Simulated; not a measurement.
Bonds to the group Y in Y-Sn(N(CH3)2)3. All species are isolated molecules in the gas phase. Each species was relaxed from one start; no search for lower structures was made at this level. In the def2 sets, heavy atoms carry core potentials. Strings in code marks are SMILES.

The hole reorganisation energy (four-point) from two functionals at the same geometries (PBE0-D3(BJ)/def2-SVP), both: PBE-D3(BJ)/def2-SVP and PBE0-D3(BJ)/def2-SVP.

```tsv
species	PBE-D3(BJ)/def2-SVP (eV)	PBE0-D3(BJ)/def2-SVP (eV)
Y = methyl	0.732	0.982
Y = ethyl (`C[N]([Sn]([CH2]C)([N](C)C)[N](C)C)C`)	0.540	1.001
Y = isopropyl (`[N](C)([Sn]([CH](C)C)([N](C)C)[N](C)C)C`)	0.449	0.857
Y = n-butyl (`C([CH2][Sn]([N](C)C)([N](C)C)[N](C)C)CC`)	0.554	1.018
Y = tert-butyl (`C[N]([Sn]([N](C)C)([C](C)(C)C)[N](C)C)C`)	0.498	0.928
Y = vinyl (`C[N]([Sn]([CH]=C)([N](C)C)[N](C)C)C`)	0.686	0.902
Y = allyl (`C=C[CH2][Sn]([N](C)C)([N](C)C)[N](C)C`)	0.713	0.949
Y = benzyl (`C[N](C)[Sn]([CH2]c1ccccc1)([N](C)C)[N](C)C`)	0.652	1.126
Y = phenyl	0.740	0.961
Y = but-3-enyl	0.551	1.009
```

Over these rows, drawn at random from the members with no instability flagged (it was tested for open shells, ions and some series alone), PBE minus PBE0-D3(BJ): mean -0.362 eV, from -0.473 eV to -0.216 eV.
